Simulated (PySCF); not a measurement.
Work out the structure from these simulated measurements.

Elements present: C, F, H and O. Monoisotopic mass: 178.0242 u.

* Dipole: 3.64 D [PBE0/pcSseg-1]
* 13C NMR: chemical shifts (computed TMS as zero) by class: 158.9 (1 C), 147.1 (1 C), 132.1 (1 C), 122.8 (1 C), 95.2 (1 C), 90.3 (1 C), 62.4 (1 C) ppm [GIAO PBE0/pcSseg-1]
* Rotational structure: rotational constants A, B, C: 2.116, 0.369, 0.341 GHz [GFN2-xTB]
* NMR, other nuclei: isotropic shieldings of nuclei other than C and H, by class: -109 (1 O), 137 (1 O), 261 (3 F) ppm [GIAO PBE0/pcSseg-1]
* 1H NMR: chemical shifts (computed TMS as zero) by class: 6.58 (1 H), 6.39 (1 H), 6.31 (1 H), 4.93 (2 H) ppm [GIAO PBE0/pcSseg-1]

The electronic properties come from PySCF, for the isolated species, density fitting. Levels stand in brackets. The structure is a single GFN2-xTB conformer in the gas phase; no vibrational or solvent corrections. NMR values are class means; diastereotopic atoms form classes of their own.

Q: Which formula fits the mass and the elements?

A: C7H5F3O2 (calculated 178.0242). No other formula that holds each of these elements comes within 0.0003 u with a fitting electron parity and a possible valence count.

Q: What is the compound? Reason from the data.

A: Numbering: `[CH2:1]=[CH:2][C:3]#[C:4][C:5](=[O:6])[O:7][CH2:8][C:9]([F:10])([F:11])[F:12]`. Its formula, C7H5F3O2, gives 4 degrees of unsaturation: 0 rings and 4 π bonds in the structure found. 7 carbons fall into 7 classes; from least to most shielded: ester carbonyl carbon [C5] (158.9 ppm), terminal =CH2 carbon [C1] (147.1 ppm), CF3 carbon [C9] (132.1 ppm), alkene CH carbon [C2] (122.8 ppm), alkyne carbon [C3] (95.2 ppm), alkyne carbon [C4] (90.3 ppm), sp3 carbon bound to oxygen [C8] (62.4 ppm). Hydrogen classes from least to most shielded: 1 H on a terminal =CH2 carbon, C1 (6.58 ppm), 1 H on a terminal =CH2 carbon, C1 (6.39 ppm), 1 H on an alkene CH carbon, C2 (6.31 ppm), 2 H on an sp3 carbon bound to oxygen, C8 (4.93 ppm, a mean of values up to 2.0 ppm apart in this geometry). The other shieldings belong to: -109 ppm, ester carbonyl oxygen [O6]; 137 ppm, ester single-bonded oxygen [O7]; 261 ppm, fluorine of a CF3 group [F10/F11/F12]. The optimised geometry has point group C1 and is an asymmetric top. Structure: `C=CC#CC(=O)OCC(F)(F)F`. Computed isomers that give other values at the same levels: `Cc1cc(=O)c(C(F)(F)F)co1` (13C chemical shifts (computed TMS as zero) by class: 173.6 (1 C), 171.1 (1 C), 160.2 (1 C), 131.6 (1 C), 128.8 (1 C), 125.4 (1 C), 22.8 (1 C) ppm). The assignments are read from this structure; whether some other isomer fits the data as well wasn't checked.

The values belong to the conformer `[CH2:1]=[CH:2][C:3]#[C:4][C:5](=[O:6])[O:7][CH2:8][C:9]([F:10])([F:11])[F:12]`: C4–C5–O7–C8 -178°, C5–O7–C8–C9 105°, O7–C8–C9–F10 -56°.

Of two timed runs behind this (PBE0/pcSseg-1 NMR shielding; inputs of 17 atoms), the shorter needed 59 s of wall time and the longer 74 s, on one thread (processor not recorded).
